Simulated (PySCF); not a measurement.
Isomers of C4H11GaO, mass 144.007 u with the commonest isotopes. Computed with PySCF 2.14.0, PBE0-D3(BJ)/def2-SVP geometry optimisation, gas phase. One conformer each, none proved a minimum here; rigid rotors.

Question: Order these by rotational constant C, largest first.
A. `[CH2:1]=[CH:2][CH2:3][O+:4]([CH3:5])[GaH3-:6]` with C1–C2–C3–O4 126°, C2–C3–O4–C5 -66°
B. `[GaH3-:1][O+:2]1[CH2:3][CH2:4][CH2:5][CH2:6]1` with Ga1–O2–C3–C4 -159°, O2–C3–C4–C5 33°, C3–C4–C5–C6 -39°, C4–C5–C6–O2 30°
C. `[CH3:1][C:2]([CH3:3])([CH3:4])[O:5][GaH2:6]` with C2–O5–Ga6–H 180° and 0°

Answer: C (1181 MHz), B (1022 MHz), A (944.6 MHz).

Question: Order these by radius of gyration √(Σ m r²/M), largest first.
A. `[CH3:1][C:2]([CH3:3])([CH3:4])[O:5][GaH2:6]` with C2–O5–Ga6–H 180° and 0°
B. `[GaH3-:1][O+:2]1[CH2:3][CH2:4][CH2:5][CH2:6]1` with Ga1–O2–C3–C4 -159°, O2–C3–C4–C5 33°, C3–C4–C5–C6 -39°, C4–C5–C6–O2 30°
C. `[CH2:1]=[CH:2][CH2:3][O+:4]([CH3:5])[GaH3-:6]` with C1–C2–C3–O4 126°, C2–C3–O4–C5 -66°

Answer: C (1.978 Å), B (1.884 Å), A (1.832 Å).

Question: Order these by dipole moment, largest first.
A. `[CH3:1][C:2]([CH3:3])([CH3:4])[O:5][GaH2:6]` with C2–O5–Ga6–H 180° and 0°
B. `[CH2:1]=[CH:2][CH2:3][O+:4]([CH3:5])[GaH3-:6]` with C1–C2–C3–O4 126°, C2–C3–O4–C5 -66°
C. `[GaH3-:1][O+:2]1[CH2:3][CH2:4][CH2:5][CH2:6]1` with Ga1–O2–C3–C4 -159°, O2–C3–C4–C5 33°, C3–C4–C5–C6 -39°, C4–C5–C6–O2 30°

Answer: C (5.24 D), B (4.53 D), A (1.08 D).

```csv
SMILES,point group,Ia (u·Å²),Ib (u·Å²),Ic (u·Å²),κ,μa (D),μb (D),μc (D)
CC(C)(C)[O][GaH2],near Cs,114.66,423.89,427.99,-0.99,0.22,1.06,0.01
[GaH3-][O+]1CCCC1,C1,83.92,444.54,494.33,-0.95,5.24,0.03,0.01
C=CC[O+](C)[GaH3-],C1,115.22,476.55,535.04,-0.93,4.24,1.58,0.18
```

Run times: 3 timed runs behind this (PBE0-D3(BJ)/def2-SVP geometry optimisation; inputs of 17 atoms) needed 82 s to 6.2 min of wall time each, on one thread of Intel Xeon 6975P-C (where recorded). Some hosts were shared with other jobs, which can slow a run.
